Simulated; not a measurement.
Cost and result up the ladder for trans-NiCl2(NCMe)2 (C4H6Cl2N2Ni) (15 atoms). Total charge 0; singlet. Geometry: B3LYP-D4/def2-SVP.

Cartesian coordinates in Å:
```
Ni 0.0026 -0.0017 0.0026
Cl -0.3281 -0.8332 -2.0029
N -1.3617 -1.0537 0.6629
C -2.2131 -1.7114 1.0730
C -3.2864 -2.5426 1.5898
H -4.2242 -1.9671 1.6183
H -3.0446 -2.8788 2.6094
H -3.4270 -3.4218 0.9430
Cl 0.3332 0.8298 2.0079
N 1.3659 1.0509 -0.6587
C 2.2143 1.7107 -1.0716
C 3.2838 2.5441 -1.5928
H 4.2491 2.0278 -1.4792
H 3.3223 3.4957 -1.0413
H 3.1139 2.7513 -2.6602
```

The program on 4 threads of Intel Xeon 6975P-C on a shared host. Times are rough, and most runs start from the orbitals of an earlier one. B3LYP-D4/def2-TZVP serves as the yardstick here, not as an exact answer. Differences are given only for rows in sets of like size (and for xTB, whose basis is part of the method), since another set adds its own error. Binding counts from free atoms at the same level (Ni triplet, Cl doublet, N quartet, C triplet, H doublet; other spins of the atoms weren't run), without zero-point energy or a counterpoise term.

B3LYP takes the VWN-RPA correlation.

Run but left out: PBE0-D4/def2-TZVP, PBE-QIDH/def2-TZVP, MP2/def2-TZVP, CCSD(T)/def2-SVP (restricted singlet, unstable towards broken spin symmetry); BHLYP-D4/def2-TZVP (restricted singlet, unstable in another Hartree–Fock run and untested here).

```tsv
level	functions	wall time	binding energy per atom (eV)	difference from B3LYP-D4/def2-TZVP (eV)
PBE-D4/def2-SVP	181	1.5 s	4.42	–
PBE0-D4/def2-SVP	181	2.4 s	4.23	–
LDA (SPW92)/def2-TZVP (with forces)	341	3.2 s	4.88	0.73
PBE-D4/def2-TZVP	341	3.3 s	4.34	0.19
BLYP-D4/def2-TZVP	341	4.6 s	4.22	0.07
B3LYP-D4/def2-TZVP	341	7.5 s	4.15	0.00
r2SCAN-D4/def2-TZVP (with forces)	341	8 s	4.19	0.04
```
